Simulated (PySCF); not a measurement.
NMR data simulated for an unnamed compound:

1H NMR (400 MHz, computed): δ 5.87 (t, 1H), 5.35 (m, 1H), 5.35 (m, 1H), 2.76 (d, 2H), 1.77 (s, 3H).

13C{1H} NMR (computed): δ 147.6 (C), 125.1 (CH2), 85.4 (CH), 58.1 (CH2), 23.4 (CH3).

Single conformer, relativity neglected, gas phase, fast rotation and ring inversion assumed for equivalent nuclei. GFN2-xTB structure; NMR shieldings at PBE0/pcSseg-1/GIAO; PySCF.

Shifts are taken against calculated references (same method and geometry level): 1H and 13C vs TMS.

Which of these does the molecule contain: a non-aromatic C=C double bond, an ester, a Si–H bond, an OH group?

Results:


- A non-aromatic C=C double bond: yes.
- An ester: no.
- A Si–H bond: no.
- An OH group: no.

The data belong to `C(=C)(C)CC(Cl)Cl`, C₅H₈Cl₂; they needn't prove each group on their own.

Carbon signals by region: 2 in the sp2 and nitrile region (100–160 ppm), 2 at 50–100 ppm, 1 below 50 ppm.

Carbons that carry Cl, above all several Cl atoms, come out too deshielded, partly because spin–orbit coupling is missing. Shifts are as computed. Against solution values, carbons near 30 ppm lie about +3 ppm off and those near 130 ppm about +5 ppm; carbons on Cl a further +6 ppm (rms about the fit 2.1 ppm; single classes can miss by 10 ppm). Of 1328 compounds with measured shifts, 309 miss one by over three times the rms of a fit or turn the order of signals round; such compounds aren't used in these exercises. Signals without a measured value on file couldn't be tested in this way; 1H shifts scatter by 0.2 ppm about their fit, and single ones miss by 0.5 ppm. No couplings were computed; multiplicities are counted from neighbouring protons, with m where these are inequivalent, close in shift, in a saturated or five-membered ring or joined by F or P, and br s for small geminal =CH2 splittings.

Run time: the PBE0/pcSseg-1 NMR shielding run behind this (15 atoms in its input) took 30 s of wall time on one thread of Intel Xeon Platinum 8259CL, with a peak memory of 0.79 GiB. The host was shared with other jobs.
